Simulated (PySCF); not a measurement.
A geometry optimisation, step by step.

C4H7BO.
Numbering: `[CH:1]#[C:2][B:3]([CH3:4])[O:5][CH3:6]` (hydrogens: H7 on C1; H8, H9, H10 on C4; H11, H12, H13 on C6)

Method: PBE0-D3(BJ)/def2-SVP geometry optimisation, gas phase in PySCF 2.14.0; density fitting, grid level 1; the optimiser is geomeTRIC in internal coordinates, started from a GFN2-xTB structure with every atom displaced at random (about 0.01 Å). The frame can shift and turn from step to step; on so coarse a grid that alone can change the energy by a few meV, and forces under 0.02 eV/Å are noise.

Step 0: E = -6971.7553 eV, largest atomic force 2.522 eV/Å
```
atom  x, y, z in Å  |  force x, y, z in eV/Å
C1      0.479    2.431    0.332    0.738   2.390   0.325
C2      0.042    1.333    0.162   -0.517  -2.299  -0.319
B3     -0.484   -0.095   -0.054    0.352  -0.021   0.040
C4     -1.995   -0.343   -0.183   -1.088  -0.099   0.678
O5      0.344   -1.157   -0.132   -0.025   0.057  -0.080
C6      1.742   -1.107   -0.023   -0.551   0.037  -0.278
H7      0.811    3.439    0.474    0.119   0.154   0.044
H8     -2.242   -1.389   -0.340   -0.006  -0.478  -0.086
H9     -2.447    0.226   -0.991   -0.107   0.378  -0.467
H10    -2.555   -0.015    0.724    0.336  -0.029  -0.227
H11     2.104   -0.097    0.149    0.185   0.487   0.038
H12     2.182   -1.511   -0.935    0.189  -0.099  -0.278
H13     2.025   -1.734    0.807    0.375  -0.477   0.610
```

Step 1: E = -6971.8436 eV, largest atomic force 0.274 eV/Å
```
atom  x, y, z in Å  |  force x, y, z in eV/Å
C1      0.360    2.432    0.268   -0.033  -0.135  -0.020
C2     -0.085    1.312    0.091   -0.048   0.112   0.006
B3     -0.687   -0.097   -0.130   -0.148  -0.083  -0.004
C4     -2.245   -0.325   -0.232    0.251   0.064  -0.087
O5      0.129   -1.170   -0.217   -0.058  -0.033  -0.021
C6      1.527   -1.131   -0.101    0.136  -0.031   0.095
H7      0.762    3.414    0.424    0.014   0.091   0.013
H8     -2.497   -1.380   -0.403    0.004  -0.026   0.004
H9     -2.687    0.286   -1.037    0.032   0.006   0.014
H10    -2.725    0.011    0.698   -0.070   0.029   0.095
H11     1.901   -0.107    0.070   -0.027  -0.060  -0.026
H12     1.981   -1.535   -1.020   -0.026   0.015   0.010
H13     1.836   -1.771    0.744   -0.028   0.052  -0.077
```

Step 2: E = -6971.8462 eV, largest atomic force 0.102 eV/Å
```
atom  x, y, z in Å  |  force x, y, z in eV/Å
C1      0.320    2.446    0.271    0.015   0.010   0.001
C2     -0.100    1.317    0.099    0.095  -0.036   0.005
B3     -0.676   -0.105   -0.118   -0.033   0.034  -0.010
C4     -2.228   -0.309   -0.230    0.026  -0.074   0.020
O5      0.137   -1.182   -0.206   -0.071   0.042   0.002
C6      1.537   -1.156   -0.105    0.021   0.009   0.011
H7      0.696    3.443    0.423   -0.021  -0.004  -0.002
H8     -2.493   -1.361   -0.405   -0.026  -0.005   0.001
H9     -2.651    0.310   -1.038    0.016   0.009   0.001
H10    -2.715    0.034    0.699   -0.004  -0.006  -0.017
H11     1.922   -0.136    0.052   -0.005   0.011  -0.003
H12     1.973   -1.569   -1.027   -0.003   0.004  -0.002
H13     1.850   -1.792    0.738   -0.009   0.007  -0.007
```

Step 3: E = -6971.8475 eV, largest atomic force 0.045 eV/Å
```
atom  x, y, z in Å  |  force x, y, z in eV/Å
C1      0.336    2.441    0.273    0.011   0.022   0.002
C2     -0.091    1.314    0.102    0.007  -0.014   0.004
B3     -0.680   -0.102   -0.115    0.008   0.006  -0.012
C4     -2.229   -0.316   -0.230   -0.021  -0.005   0.039
O5      0.131   -1.179   -0.203   -0.003  -0.011  -0.001
C6      1.531   -1.147   -0.105    0.010   0.004  -0.008
H7      0.714    3.437    0.424   -0.013  -0.015  -0.002
H8     -2.491   -1.369   -0.406    0.000   0.009   0.001
H9     -2.650    0.302   -1.040   -0.002   0.008  -0.005
H10    -2.724    0.025    0.696   -0.002  -0.006  -0.025
H11     1.912   -0.125    0.047    0.003   0.008   0.001
H12     1.966   -1.561   -1.028    0.003  -0.001  -0.003
H13     1.849   -1.780    0.738    0.001  -0.006   0.008
```

Step 4: E = -6971.8477 eV, largest atomic force under 0.02 eV/Å
```
atom  x, y, z in Å  |  force x, y, z in eV/Å
C1      0.336    2.440    0.273   -0.002   0.000  -0.001
C2     -0.090    1.312    0.102    0.006  -0.002   0.004
B3     -0.679   -0.104   -0.115   -0.003   0.003  -0.001
C4     -2.230   -0.315   -0.228    0.001  -0.002   0.011
O5      0.132   -1.181   -0.204   -0.003  -0.005  -0.005
C6      1.532   -1.147   -0.106    0.006   0.002  -0.001
H7      0.710    3.437    0.424   -0.002   0.003   0.001
H8     -2.494   -1.367   -0.405    0.000   0.001  -0.001
H9     -2.648    0.304   -1.039    0.001   0.002  -0.003
H10    -2.725    0.026    0.696   -0.002   0.001  -0.003
H11     1.912   -0.125    0.047   -0.001   0.000   0.000
H12     1.969   -1.560   -1.029   -0.001   0.000  -0.001
H13     1.850   -1.780    0.737    0.000  -0.001   0.001
```

Q: Summarise the path.

A: The energy falls by 2.13 kcal/mol from step 0 to step 4; nine tenths of that is first reached at step 1. It falls at every step. The largest force goes from 2.522 to under 0.02 eV/Å. Among the bonds B3–C4 changes most, from 1.536 to 1.569 Å; the atoms move by 0.028 Å rms after alignment.

What follows is the cost of the whole optimisation. The run took 26 s of wall time on one thread of an Arm Neoverse V1, shared host with 32 logical CPUs at a one-minute load of 46, and the process peaked at 0.51 GiB of memory.
